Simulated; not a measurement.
Results of a calculation; reference values are marked as such.
The caesium ion Cs3+, 52 electrons, occupied as [Kr] 4d10 5s2 5p4.

Code: a radial shooting solver on a logarithmic mesh with Libxc functionals. Model: Dirac Kohn-Sham, BLYP, spin-unpolarised, spherical densities, finite nucleus; open shells are shared between the two j in proportion to 2j + 1; Fermi nuclear charge, rms radius 4.8041 fm.

Energy parts (eV):
part                      energy
total                 -211933.86
kinetic                225689.23
electron-nucleus      -513798.32
Hartree                 81412.51
exchange-correlation    -5237.29

Orbitals (lengths in bohr, moments of r in powers of bohr):
| orbital | occ. | eigenvalue (eV) | <r> |
|---|---|---|---|
| 1s1/2 | 2 | -35803.80 | 0.02611 |
| 2s1/2 | 2 | -5639.507 | 0.1117 |
| 2p1/2 | 2 | -5307.917 | 0.09402 |
| 2p3/2 | 4 | -4955.481 | 0.09991 |
| 3s1/2 | 2 | -1195.807 | 0.2987 |
| 3p1/2 | 2 | -1057.212 | 0.2887 |
| 3p3/2 | 4 | -989.6849 | 0.3005 |
| 3d3/2 | 4 | -745.9345 | 0.2714 |
| 3d5/2 | 6 | -731.5947 | 0.2751 |
| 4s1/2 | 2 | -249.4239 | 0.6943 |
| 4p1/2 | 2 | -199.6654 | 0.7200 |
| 4p3/2 | 4 | -185.8380 | 0.7475 |
| 4d3/2 | 4 | -104.8626 | 0.8282 |
| 4d5/2 | 6 | -102.5614 | 0.8384 |
| 5s1/2 | 2 | -53.8184 | 1.671 |
| 5p1/2 | 1.33333 | -40.7454 | 1.872 |
| 5p3/2 | 2.66667 | -38.7476 | 1.943 |
| 6s1/2 | 0 | -19.2318 | 3.655 |
| 4f5/2 | 0 | -18.4367 | 1.568 |
| 4f7/2 | 0 | -18.3023 | 1.583 |

The highest occupied level is 5p3/2 at -38.748 eV. The density falls to 0.001 e/bohr^3 at r = 3.62 bohr. The electron density at the nucleus is 2.964e+05 e/bohr^3.

Cost: the run behind this took 0.12 s of wall time on one thread (processor not recorded).
